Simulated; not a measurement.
Program: an electronic-structure code.

input.yaml

```yaml
crystal:
  periodic: [false, false, false]
  atoms:
    - { symbol: "N", position_ang: [-1.040025, 0.787373, -1.045353] }
    - { symbol: C, position_ang: [-0.537389, 0.068641, 0.143373] }
    - { symbol: Si, position_ang: [0.154876, -1.66988, -0.2511] }
    - { symbol: Si, position_ang: [0.603819, 1.23488, 1.096402] }
    - { symbol: Cl, position_ang: [2.185302, 1.778769, -0.162443] }
    - { symbol: H, position_ang: [-0.27834, 0.975664, -1.698634] }
    - { symbol: H, position_ang: [-1.735031, 0.236883, -1.551047] }
    - { symbol: H, position_ang: [-1.381423, -0.073416, 0.848894] }
    - { symbol: H, position_ang: [0.571272, -2.416027, 0.975686] }
    - { symbol: H, position_ang: [1.318951, -1.548887, -1.175743] }
    - { symbol: H, position_ang: [-0.916598, -2.445466, -0.947999] }
    - { symbol: H, position_ang: [1.181, 0.558566, 2.290414] }
    - { symbol: H, position_ang: [-0.106114, 2.478198, 1.492351] }
basis:
  gaussian: { orbitals: def2-SVP }
hamiltonian:
  xc: b3lyp
neb:
  order_check: false
  images: 0
  f_tol: 0.05
  max_iterations: 8
  initial_path: idpp
  spring: 0.1
  final_atoms:
    - { symbol: "N", position_ang: [-0.93959156, 0.64383869, -1.19164239] }
    - { symbol: C, position_ang: [-0.4959021, 0.02450489, 0.06179655] }
    - { symbol: Si, position_ang: [0.33233862, -1.6490246, -0.32943523] }
    - { symbol: Si, position_ang: [0.61442353, 1.20607368, 1.03502598] }
    - { symbol: Cl, position_ang: [2.5086722, 1.42914953, 0.1942104] }
    - { symbol: H, position_ang: [-1.59690668, 0.04695322, -1.69433983] }
    - { symbol: H, position_ang: [-1.41506603, 1.53238257, -1.03048607] }
    - { symbol: H, position_ang: [-1.31566105, -0.20962552, 0.78683095] }
    - { symbol: H, position_ang: [0.6798171, -2.34650785, 0.94471429] }
    - { symbol: H, position_ang: [1.54970297, -1.48677347, -1.16832859] }
    - { symbol: H, position_ang: [-0.66235933, -2.47934897, -1.07658543] }
    - { symbol: H, position_ang: [0.7822598, 0.69896637, 2.42419999] }
    - { symbol: H, position_ang: [-0.02142749, 2.55470946, 1.05884039] }
```

Launched with:

```bash
$ dft run input.yaml --threads 2 --pin off --max-ram 3072MiB --backend cpu --events-out ev --progress --plain --runs-dir out
```

Q: What happens when this is run?

A: The program refused the input.

```
Error: invalid value for `neb.images`: must be ≥ 1; got 0
```

Timing: the B3LYP/def2-SVP path search behind this (13 atoms in its input) lasted 0.03 s of wall time on 2 threads of Arm Neoverse V1. The host was shared with other jobs. The program was a development build.
